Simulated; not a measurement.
Calculation: the program with PBE-D3(BJ)/def2-SVP. No frequencies were computed at this level.

Input:
```yaml
crystal:
  periodic: [false, false, false]
  atoms:
    - { symbol: C, position_ang: [3.12975, -0.392101, -0.299752] }
    - { symbol: C, position_ang: [1.914664, -1.257737, -0.011801] }
    - { symbol: In, position_ang: [0.003325, -0.010569, 0.17218] }
    - { symbol: C, position_ang: [-0.3071, 2.247888, -0.043403] }
    - { symbol: C, position_ang: [1.003349, 3.016357, -0.024453] }
    - { symbol: N, position_ang: [-1.759686, -1.124431, -0.113222] }
    - { symbol: C, position_ang: [-1.778044, -2.533114, 0.194431] }
    - { symbol: C, position_ang: [-3.04015, -0.505244, 0.124286] }
    - { symbol: H, position_ang: [4.029938, -1.004536, -0.394015] }
    - { symbol: H, position_ang: [3.295649, 0.327498, 0.502491] }
    - { symbol: H, position_ang: [3.000168, 0.160547, -1.231134] }
    - { symbol: H, position_ang: [2.054401, -1.827913, 0.909307] }
    - { symbol: H, position_ang: [1.73722, -1.963571, -0.826596] }
    - { symbol: H, position_ang: [-0.829949, 2.392876, -0.991841] }
    - { symbol: H, position_ang: [-0.964652, 2.582468, 0.762213] }
    - { symbol: H, position_ang: [1.527946, 2.869178, 0.920133] }
    - { symbol: H, position_ang: [1.658597, 2.688681, -0.831876] }
    - { symbol: H, position_ang: [0.826904, 4.08783, -0.147611] }
    - { symbol: H, position_ang: [-0.768869, -2.937626, 0.080682] }
    - { symbol: H, position_ang: [-2.444385, -3.064834, -0.498739] }
    - { symbol: H, position_ang: [-2.130716, -2.742091, 1.217674] }
    - { symbol: H, position_ang: [-3.413431, -0.674647, 1.147676] }
    - { symbol: H, position_ang: [-2.954036, 0.571075, -0.045957] }
    - { symbol: H, position_ang: [-3.790896, -0.905987, -0.570673] }
basis:
  gaussian: { orbitals: def2-svp }
hamiltonian:
  xc: pbe
  dispersion: d3bj
relax:
  max_steps: 150
```

Output:

```
Functional definition: PBE
2364 factors; their error is unknown
mean field evaluation 1: about -13096.8717 eV, gradient 1.1e2 eV
mean field evaluation 2: about -12999.8293 eV, gradient 2.0e2 eV
mean field evaluation 4: about -13128.7585 eV, gradient 1.3e1 eV
mean field evaluation 8: about -13129.2078 eV, gradient 5.1e-1 eV
mean field evaluation 16: about -13129.1079 eV, gradient 9.4e-3 eV
mean field -13129.10785668 eV, -482.4858145040 hartree, gradient 2.7e-5 eV, S^2 0.000000; 0 other end points of the search recorded, 0 dependent functions left out
reference -13129.10790865 eV, -482.4858164141 hartree; 40, 40 occupied and 164, 164 virtual orbitals, 2364 factors
relax step   1: F+E_penalty+E_count = -13129.64868948 eV  Δ(F+E_penalty+E_count) = +0.000e0 eV  max|allowed force component| = 9.024e-1 eV/Å  Δτ_max = 0.0000 Å  (34 SCF iters, accepted)
these checks for a lower state are left out or cut short: starts, cluster_reference, orbital_swaps, neighbouring_geometries, increment
2364 factors; their error is unknown
mean field -13129.29836853 eV, -482.4928156854 hartree, gradient 1.2e-5 eV, S^2 0.000000; 0 other end points of the search recorded, 0 dependent functions left out
reference -13129.29842093 eV, -482.4928176110 hartree; 40, 40 occupied and 164, 164 virtual orbitals, 2364 factors
relax step   2: F+E_penalty+E_count = -13129.83812817 eV  Δ(F+E_penalty+E_count) = -1.894e-1 eV  max|allowed force component| = 4.451e-1 eV/Å  Δτ_max = 0.1844 Å  (32 SCF iters, accepted)
these checks for a lower state are left out or cut short: starts, cluster_reference, orbital_swaps, neighbouring_geometries, increment
2364 factors; their error is unknown
mean field evaluation 32: about -13129.4637 eV, gradient 9.4e-2 eV
mean field -13129.36357035 eV, -482.4952118082 hartree, gradient 1.6e-5 eV, S^2 0.000000; 0 other end points of the search recorded, 0 dependent functions left out
reference -13129.36362271 eV, -482.4952137322 hartree; 40, 40 occupied and 164, 164 virtual orbitals, 2364 factors
relax step   3: F+E_penalty+E_count = -13129.90642453 eV  Δ(F+E_penalty+E_count) = -6.830e-2 eV  max|allowed force component| = 2.742e-1 eV/Å  Δτ_max = 0.1247 Å  (32 SCF iters, accepted)
these checks for a lower state are left out or cut short: starts, cluster_reference, orbital_swaps, neighbouring_geometries, increment
2364 factors; their error is unknown
mean field -13129.37600204 eV, -482.4956686641 hartree, gradient 1.4e-5 eV, S^2 0.000000; 0 other end points of the search recorded, 0 dependent functions left out
reference -13129.37605453 eV, -482.4956705932 hartree; 40, 40 occupied and 164, 164 virtual orbitals, 2364 factors
relax step   4: F+E_penalty+E_count = -13129.91708617 eV  Δ(F+E_penalty+E_count) = -1.066e-2 eV  max|allowed force component| = 1.819e-1 eV/Å  Δτ_max = 0.0364 Å  (32 SCF iters, accepted)
these checks for a lower state are left out or cut short: starts, cluster_reference, orbital_swaps, neighbouring_geometries, increment
2364 factors; their error is unknown
mean field -13129.38390218 eV, -482.4959589891 hartree, gradient 1.5e-5 eV, S^2 0.000000; 0 other end points of the search recorded, 0 dependent functions left out
reference -13129.38395478 eV, -482.4959609222 hartree; 40, 40 occupied and 164, 164 virtual orbitals, 2364 factors
relax step   5: F+E_penalty+E_count = -13129.92449919 eV  Δ(F+E_penalty+E_count) = -7.413e-3 eV  max|allowed force component| = 3.872e-2 eV/Å  Δτ_max = 0.0633 Å  (32 SCF iters, accepted)
these checks for a lower state are left out or cut short: starts, cluster_reference, orbital_swaps, neighbouring_geometries, increment
2364 factors; their error is unknown
mean field -13129.38497012 eV, -482.4959982350 hartree, gradient 1.4e-5 eV, S^2 0.000000; 0 other end points of the search recorded, 0 dependent functions left out
reference -13129.38502273 eV, -482.4960001685 hartree; 40, 40 occupied and 164, 164 virtual orbitals, 2364 factors
relax step   6: F+E_penalty+E_count = -13129.92588054 eV  Δ(F+E_penalty+E_count) = -1.381e-3 eV  max|allowed force component| = 1.967e-2 eV/Å  Δτ_max = 0.0300 Å  (32 SCF iters, accepted)
these checks for a lower state are left out or cut short: starts, cluster_reference, orbital_swaps, neighbouring_geometries, increment
2364 factors; their error is unknown
mean field evaluation 64: about -13129.3864 eV, gradient 1.5e-5 eV
mean field -13129.38638870 eV, -482.4960503670 hartree, gradient 1.5e-5 eV, S^2 0.000000; 0 other end points of the search recorded, 0 dependent functions left out
reference -13129.38644138 eV, -482.4960523029 hartree; 40, 40 occupied and 164, 164 virtual orbitals, 2364 factors
relax step   7: F+E_penalty+E_count = -13129.92644319 eV  Δ(F+E_penalty+E_count) = -5.626e-4 eV  max|allowed force component| = 1.290e-2 eV/Å  Δτ_max = 0.0334 Å  (32 SCF iters, accepted)
these checks for a lower state are left out or cut short: starts, cluster_reference, orbital_swaps, neighbouring_geometries, increment
2364 factors; their error is unknown
mean field -13129.38683137 eV, -482.4960666348 hartree, gradient 1.4e-5 eV, S^2 0.000000; 0 other end points of the search recorded, 0 dependent functions left out
reference -13129.38688408 eV, -482.4960685719 hartree; 40, 40 occupied and 164, 164 virtual orbitals, 2364 factors
relax step   8: F+E_penalty+E_count = -13129.92658160 eV  Δ(F+E_penalty+E_count) = -1.384e-4 eV  max|allowed force component| = 6.870e-3 eV/Å  Δτ_max = 0.0147 Å  (33 SCF iters, accepted)
these checks for a lower state are left out or cut short: starts, cluster_reference, orbital_swaps, neighbouring_geometries, increment
2364 factors; their error is unknown
mean field -13129.38738613 eV, -482.4960870219 hartree, gradient 1.4e-5 eV, S^2 0.000000; 0 other end points of the search recorded, 0 dependent functions left out
reference -13129.38743889 eV, -482.4960889608 hartree; 40, 40 occupied and 164, 164 virtual orbitals, 2364 factors
relax step   9: F+E_penalty+E_count = -13129.92662759 eV  Δ(F+E_penalty+E_count) = -4.600e-5 eV  max|allowed force component| = 1.544e-2 eV/Å  Δτ_max = 0.0214 Å  (33 SCF iters, accepted)
these checks for a lower state are left out or cut short: starts, cluster_reference, orbital_swaps, neighbouring_geometries, increment
2364 factors; their error is unknown
mean field -13129.38741935 eV, -482.4960882425 hartree, gradient 1.4e-5 eV, S^2 0.000000; 0 other end points of the search recorded, 0 dependent functions left out
reference -13129.38747211 eV, -482.4960901816 hartree; 40, 40 occupied and 164, 164 virtual orbitals, 2364 factors
relax step  10: F+E_penalty+E_count = -13129.92667205 eV  Δ(F+E_penalty+E_count) = -4.445e-5 eV  max|allowed force component| = 7.749e-3 eV/Å  Δτ_max = 0.0069 Å  (34 SCF iters, accepted)
2364 factors; their error is unknown
mean field evaluation 96: about -13129.4837 eV, gradient 3.6e-1 eV
mean field -13129.38741934 eV, -482.4960882425 hartree, gradient 2.7e-5 eV, S^2 0.000000; 1 other end points of the search recorded, 0 dependent functions left out
reference -13129.38747211 eV, -482.4960901816 hartree; 40, 40 occupied and 164, 164 virtual orbitals, 2364 factors
Total energy: -13129.92672481 eV, -482.5159073528 hartree
Atom 0 at     3.162063    -0.467965    -0.312456 Å, force    -0.001863    -0.001045     0.001864 eV/Å
Atom 1 at     1.857367    -1.220075    -0.037260 Å, force    -0.000149     0.001355    -0.005987 eV/Å
Atom 2 at     0.050288     0.031620    -0.000250 Å, force    -0.001904     0.000449     0.006425 eV/Å
Atom 3 at    -0.304628     2.199910    -0.079541 Å, force     0.002106     0.000220    -0.006914 eV/Å
Atom 4 at     0.957420     3.065722    -0.044807 Å, force    -0.002240    -0.000749     0.000751 eV/Å
Atom 5 at    -1.702576    -1.073834     0.143006 Å, force    -0.004257    -0.003370     0.003350 eV/Å
Atom 6 at    -1.729787    -2.515201     0.209989 Å, force    -0.000851     0.007750    -0.001683 eV/Å
Atom 7 at    -3.016371    -0.478316     0.188523 Å, force     0.006899    -0.004881    -0.000898 eV/Å
Atom 8 at     4.041912    -1.149066    -0.313331 Å, force    -0.000689     0.000535    -0.000396 eV/Å
Atom 9 at     3.362679     0.314885     0.448297 Å, force    -0.000499    -0.000813    -0.000207 eV/Å
Atom 10 at     3.150785     0.041748    -1.298386 Å, force     0.001007     0.000867    -0.000593 eV/Å
Atom 11 at     1.890453    -1.741864     0.942670 Å, force     0.000059    -0.000552     0.001547 eV/Å
Atom 12 at     1.674508    -2.007253    -0.799040 Å, force     0.000791     0.000653     0.002153 eV/Å
Atom 13 at    -0.893110     2.380352    -1.004193 Å, force     0.000158     0.002658     0.001572 eV/Å
Atom 14 at    -0.982619     2.436649     0.767517 Å, force     0.000079    -0.003306     0.001371 eV/Å
Atom 15 at     1.546662     2.909587     0.882847 Å, force    -0.000725    -0.000199    -0.000643 eV/Å
Atom 16 at     1.637623     2.848048    -0.894314 Å, force     0.001070     0.000711    -0.000541 eV/Å
Atom 17 at     0.717921     4.151211    -0.093922 Å, force     0.000661    -0.001075    -0.000013 eV/Å
Atom 18 at    -0.704723    -2.938277     0.171302 Å, force     0.001983     0.000164    -0.000253 eV/Å
Atom 19 at    -2.309634    -2.971906    -0.633578 Å, force    -0.001029    -0.001895    -0.001423 eV/Å
Atom 20 at    -2.208236    -2.891173     1.151376 Å, force     0.000086    -0.000597     0.001160 eV/Å
Atom 21 at    -3.572175    -0.738976     1.126391 Å, force    -0.000725     0.000491     0.001596 eV/Å
Atom 22 at    -2.957404     0.628538     0.138152 Å, force     0.001574     0.003250    -0.000118 eV/Å
Atom 23 at    -3.668418    -0.814365    -0.658995 Å, force    -0.001543    -0.000622    -0.002120 eV/Å
Dipole moment:     0.117465     0.073890    -0.009401 e Å
```

Cost: about 70 core-seconds (a rough figure).
